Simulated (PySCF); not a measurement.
CH₃Li, triplet, at a GFN2-xTB geometry (such geometries of metal compounds can be far from the true shape) (a higher spin typed on purpose: for a closed-shell molecule this is an excited state).

Input for PySCF:
```python
from pyscf import gto, scf, solvent

mol = gto.M(
    atom='''
Li   -1.237384   -0.750669   -1.068819
C     0.391761    0.237665    0.338393
H     0.722172   -0.688585    0.758404
H    -0.308590    0.837477    0.879922
H     0.948002    0.677124   -0.462227
''',
    basis='6-31g',
    charge=0,
    spin=2,
    verbose=3,
)

mf = scf.UHF(mol)
mf = mf.PCM()
mf.with_solvent.method = 'IEF-PCM'
mf.with_solvent.eps = 1.8819
mf.kernel()
```

Q: What does this run give for the Mulliken (on the basis functions themselves) charges in atom order, number of basis functions, <S^2>, total energy?

A: 
```
Quantity                                                                                                    Result
------------------------------------------------------------------  ----------------------------------------------
Mulliken (on the basis functions themselves) charges in atom order  Li1 -0.06, C2 -0.56, H3 0.21, H4 0.21, H5 0.21
number of basis functions                                                                                       24
<S^2>                                                                                                        2.009
total energy                                                                                           -46.9737 Eh
```

These values belong to the state on which the SCF converged, which isn't shown to be the lowest.
